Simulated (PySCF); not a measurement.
HOMO–LUMO gap of the Kohn–Sham levels of molecules with a metal or metalloid centre, at PBE and at CAM-B3LYP.

Values in eV, from PySCF. Where two bases are given, the first is that of PBE. CAM-B3LYP is a level with its own limits.

| system | basis | PBE | CAM-B3LYP | PBE − CAM-B3LYP |
|---|---|---|---|---|
| C[Si](C)(O)[Si](C)(O)O singlet | def2-SVP | 5.39 | 9.93 | -4.55 |
| Cr(O)2(Cl)2 singlet | def2-TZVP | 2.70 | 7.08 | -4.38 |
| Ru(O)4 singlet | def2-TZVP | 3.46 | 7.84 | -4.38 |
| Te(OH)(NH2) singlet | def2-TZVP | 3.04 | 7.32 | -4.28 |
| Cl[SiH](Cl)[O][GeH3] singlet | def2-TZVP | 6.33 | 11.10 | -4.76 |
| Si(Me)(OH)3 singlet | def2-TZVP | 6.73 | 11.40 | -4.67 |
| B(GeH3)3 singlet | def2-TZVP | 2.84 | 7.29 | -4.45 |
| C[Si](C)(C)C[SiH](F)F singlet | def2-SVP | 7.19 | 11.75 | -4.56 |
| In(H)2(F)(SH2) singlet | def2-TZVP | 5.42 | 9.67 | -4.26 |
| Ga(Me)2(OH)(OMe2) singlet | def2-SVP | 5.63 | 10.02 | -4.39 |
| Si(H)(OSiH3)3 singlet | def2-SVP | 6.20 | 11.03 | -4.82 |
| In(H)2(Me)(HOMe) singlet | def2-TZVP | 4.59 | 8.59 | -4.00 |
| B(F)2(Ph) singlet | def2-TZVP | 4.35 | 8.47 | -4.12 |
| B(F)2(Me) singlet | def2-TZVP | 7.90 | 13.12 | -5.22 |
| Be(Et)2 singlet | def2-TZVP | 5.42 | 9.58 | -4.16 |
| Sn(OH)3(tBu) singlet | def2-SVP | 4.02 | 8.55 | -4.53 |
| Si(CCH)2(OH)(OMe) singlet | def2-TZVP | 5.15 | 9.89 | -4.74 |
| In(OH)(SiH3)2 singlet | def2-TZVP | 3.48 | 7.18 | -3.70 |
| Al(I)(OH)2 singlet | def2-TZVP | 4.94 | 9.10 | -4.16 |
| Si(F)2(Me)2 singlet | def2-TZVP | 7.71 | 12.09 | -4.38 |
| Ge(Br)2(OH)2 singlet | def2-TZVP | 4.90 | 9.48 | -4.58 |
| Be(OH)(OMe) singlet | def2-TZVP | 5.63 | 9.82 | -4.19 |
| C[SiH](C)C#C[SiH2]N singlet | def2-SVP | 4.74 | 9.58 | -4.85 |
| N[SiH2]C#C[SiH3] singlet | def2-TZVP | 4.67 | 9.43 | -4.76 |

What do these rows say about the size and sign of the difference from CAM-B3LYP?

The mean difference from CAM-B3LYP is -4.45 eV (median -4.42) and the mean absolute one 4.45 eV (median 4.42); PBE lies above in 0 and below in 24 of 24 cases. It is closest for In(OH)(SiH3)2 singlet (-3.70), In(H)2(Me)(HOMe) singlet (-4.00), B(F)2(Ph) singlet (-4.12) and furthest off for B(F)2(Me) singlet (-5.22), C[SiH](C)C#C[SiH2]N singlet (-4.85), Si(H)(OSiH3)3 singlet (-4.82).
